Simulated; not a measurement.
All-electron atom: Ge II in [Ar] 3d10 4s2 4p0.75 5s0.25 (fractional occupations, a model configuration). All-electron calculation, scalar-relativistic Kohn-Sham, LDA (Slater exchange, Perdew-Wang correlation), spin-polarised, spherical densities, point nucleus; open shells are filled with parallel spins first. Program: a radial shooting solver on a logarithmic mesh with Libxc functionals.

Local quantities along the radius. ELF = 1/(1 + alpha^2) is the electron localisation function; alpha = (tau - tau_W)/tau_unif compares the Pauli kinetic energy density with that of the uniform gas (summed over spins). tau is taken from the large components.

```
   r/bohr * ELF (the largest magnitude, 1, reaches the edge; | marks zero)
 0.002836 |                                                      *
 0.003813 |                                                      *
 0.005127 |                                                      *
 0.006893 |                                                      *
 0.009268 |                                                      *
  0.01246 |                                                      *
  0.01675 |                                                      *
  0.02252 |                                                     *
  0.03028 |                                                    *
  0.04104 |                                            *
  0.05518 |                         *
  0.07418 |               *
  0.09974 |                         *
   0.1341 |                                        *
   0.1803 |                                          *
   0.2424 |                        *
   0.3259 |            *
   0.4381 |                               *
   0.5891 |                                         *
    0.792 |                                     *
    1.065 |                   *
    1.432 |          *
    1.925 |                       *
    2.588 |                               *
    3.479 |        *
    4.678 |  *
    6.289 |                  *
    8.455 |                                              *
    11.37 |                                                    *
```

On this mesh the ELF has minima near r = 0.074, 0.33, 1.4, 4.7 bohr, which separate the shells, and maxima near 0.15 (0.80), 0.59 (0.77), 2.6 (0.58).

The calculation behind this took 0.26 s of wall time on one thread of Arm Neoverse N1. The host was shared with other jobs, which can slow a run.
